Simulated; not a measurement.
A set of 12 reactions (group exchange), with CCSD(T)/CBS values in kJ/mol:

```json
{"reaction": "`C[C](C)([AlH2])S` + `CN[SiH3]` → `[AlH2][NH][SiH3]` + `CC(C)(C)S`", "ΔE": "-181.8"}
{"reaction": "`C/C([SiH3])=C\\F` + `[SiH3][GeH3]` → `[SiH3][GeH2][SiH3]` + `C/C=C\\F`", "ΔE": "-19.1"}
{"reaction": "`COC(=S)[TeH]` + `O[SiH](O)O` → `O[Si](O)(O)[TeH]` + `COC=S`", "ΔE": "-78.5"}
{"reaction": "`CC[Si]SC` + `Clc1ccccc1` → `CC[Si]Cl` + `CSc1ccccc1`", "ΔE": "-49.4"}
{"reaction": "`OC(F)([SiH3])S` + `CO[SiH](Br)O[SiH3]` → `[SiH3]O[SiH](Br)O[SiH3]` + `CC(O)(F)S`", "ΔE": "-208.9"}
{"reaction": "`CO/C=C\\[SeH]` + `F[SiH2]F` → `F[SiH](F)[SeH]` + `C=COC`", "ΔE": "-112.1"}
{"reaction": "`C/C=C/S` + `FC#[C][GeH3]` → `[CH3][GeH2][C]#CF` + `C=CS`", "ΔE": "-25.7"}
{"reaction": "`C[O][AlH][GeH3]` + `CBr` → `C[O][AlH][Br]` + `[CH3][GeH3]`", "ΔE": "-188.5"}
{"reaction": "`FCOC(F)[SiH3]` + `C[SiH2]Cl` → `[SiH3]C[SiH2]Cl` + `FCOCF`", "ΔE": "-31.7"}
{"reaction": "`CB(O)OCF` + `FC(F)[SiH3]` → `CB(O)[SiH3]` + `FCOC(F)F`", "ΔE": "142.9"}
{"reaction": "`O[Si](O)(O)[O][AlH2]` + `O[SiH2]O` → `O[SiH](O)[AlH2]` + `O[Si](O)(O)O`", "ΔE": "190.0"}
{"reaction": "`C[B]([GeH3])[SeH]` + `[SiH3]N[SiH3]` → `[SiH3]N[SiH2][SeH]` + `C[BH][GeH3]`", "ΔE": "27.3"}
```

Isolated molecules relaxed with PBE0-D4/def2-TZVP; ΔE leaves out vibrations. CCSD(T)/CBS is the MP2 limit (def2-TZVPP, def2-QZVPP) plus CCSD(T) − MP2 in def2-TZVPP, frozen cores. This one scheme is used for every species. Double bonds are as drawn, so ΔE can hold a change between cis and trans. Functionals use def2-TZVPP. B3LYP here is the variant with VWN-RPA as its local correlation; programs differ in this. def2 core potentials past Kr. For Br, Ge, Se, Te outer-core shells are correlated without core-valence functions, which leaves a few kJ/mol of doubt a bond. Scalar relativity is left out up to krypton. Each species was taken in one conformer, which may not be the lowest.

Problem. Give the mean, mean absolute and largest difference (level minus CCSD(T)/CBS, kJ/mol) for: PBE-D4, r2SCAN-D4, ωB97M-V, B2PLYP, PBE, PBE0, B3LYP, MP2/def2-TZVPP, SCS-MP2/def2-TZVPP, CCSD(T)/def2-TZVPP, SCS-MP2/def2-QZVPP, HF/CBS(def2), MP2/CBS(def2), CCSD/CBS(def2). (Estimate.)

Solution. The calculation gave: 
| level | mean | mean absolute | largest |
| --- | --- | --- | --- |
| PBE-D4 | 3.2 | 11.4 | -30.1 |
| r2SCAN-D4 | 0.4 | 3.2 | -7.1 |
| ωB97M-V | 0.3 | 3.4 | -9.0 |
| B2PLYP | 2.2 | 2.3 | 4.9 |
| PBE | 3.0 | 11.7 | -30.7 |
| PBE0 | -0.4 | 8.0 | -20.6 |
| B3LYP | 3.2 | 4.8 | 11.5 |
| MP2/def2-TZVPP | 0.4 | 5.3 | 11.0 |
| SCS-MP2/def2-TZVPP | 1.7 | 4.4 | 12.7 |
| CCSD(T)/def2-TZVPP | 0.7 | 2.4 | 6.7 |
| SCS-MP2/def2-QZVPP | 1.3 | 4.5 | 12.9 |
| HF/CBS(def2) | -3.2 | 9.7 | -25.2 |
| MP2/CBS(def2) | -0.3 | 4.9 | -11.3 |
| CCSD/CBS(def2) | -1.2 | 2.1 | -6.3 |

The largest T1 diagnostic in the set is 0.017, for `COC=S` (customary mark 0.02).

CCSD(T)/CBS is a level of theory with its own doubt, and the functionals carry their triple-zeta basis error, so these figures describe this set and don't rank the functionals.

Wall-clock times of runs on species here (5 to 16 atoms): PBE-D4/def2-TZVPP single point (48 runs), 0.55 to 10 s each on 2 to 4 threads, plus one NVIDIA H100 GPU for 4 of the runs; r2SCAN-D4/def2-TZVPP single point (48 runs), 1.1 to 12 s each on 2 to 4 threads, plus one NVIDIA H100 GPU for 4 of the runs; wB97M-V/def2-TZVPP single point (48 runs), 2 to 25 s each on 2 to 4 threads, plus one NVIDIA H100 GPU for 4 of the runs; MP2/def2-QZVPP single point (44 runs), 4.9 to 64 s each on 2 to 4 threads, plus one NVIDIA H100 GPU for 5 of the runs; PBE0-D4/def2-TZVP relaxation (48 runs), 2.6 s to 3.8 min each on 2 to 4 threads, plus one NVIDIA H100 GPU for 5 of the runs; PBE0-D4/def2-TZVP vibrational analysis (33 runs), 4.1 s to 6 min each on 2 to 4 threads, plus one NVIDIA H100 GPU for one of the runs. They ran on various AMD EPYC, Arm Neoverse and Intel Xeon processors (where recorded). Some hosts and some GPUs were shared, so the times are rough. The program was a development build.
